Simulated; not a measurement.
`C#CBCO` + `C[N](C)[ZnH]` → `C#C[BH][ZnH]` + `CN(C)CO`  (formal exchange of groups at a B–C bond)

Program: an electronic-structure code. Geometries: PBE0-D4/def2-TZVP. ΔE: electronic, gas phase. CBS: MP2 limit from def2 TZ/QZ plus the TZ coupled-cluster correction, frozen cores. Scalar relativity is left out up to krypton. One conformer a species, not always the lowest.

```
       species  HF/def2-TZVPP energy (Eh)
      `C#CBCO`                 -216.07445
`C[N](C)[ZnH]`                -1912.07842
`C#C[BH][ZnH]`                -1879.90102
     `CN(C)CO`                 -248.23364
```

(1) Work out ΔE.

Largest T1 diagnostic among the species: 0.016.

Answers

(1) ΔE = (-1879.90102) + (-248.23364) − (-216.07445) − (-1912.07842) = 0.01821 Eh = +0.50 eV. CCSD(T)/CBS gives +0.60 eV.

From BLYP to BHLYP (50 % exact exchange), in def2-TZVPP and without D4, ΔE moves by −0.06 eV. Leaving LDA and LC-ωPBE aside and taking each functional with its dispersion term where it has one, the values, not all of them listed here, spread over 0.08 eV, from PBE0-D4 to B2PLYP. In def2-TZVPP, CCSD(T) changes the Hartree–Fock value by +0.06 eV (the triples alone add −0.00 eV) and MP2 changes it by +0.15 eV.

Wall-clock times of runs on species here (7 to 14 atoms): LC-wPBE/def2-TZVPP single point (4 runs), 2.2 to 3.8 s each; CCSD(T)/def2-TZVPP single point (2 runs), 2.5 to 2.9 min each. They ran on 2 to 4 threads of various Arm Neoverse and Intel Xeon processors. The hosts were shared, so the times are rough. The program was a development build.
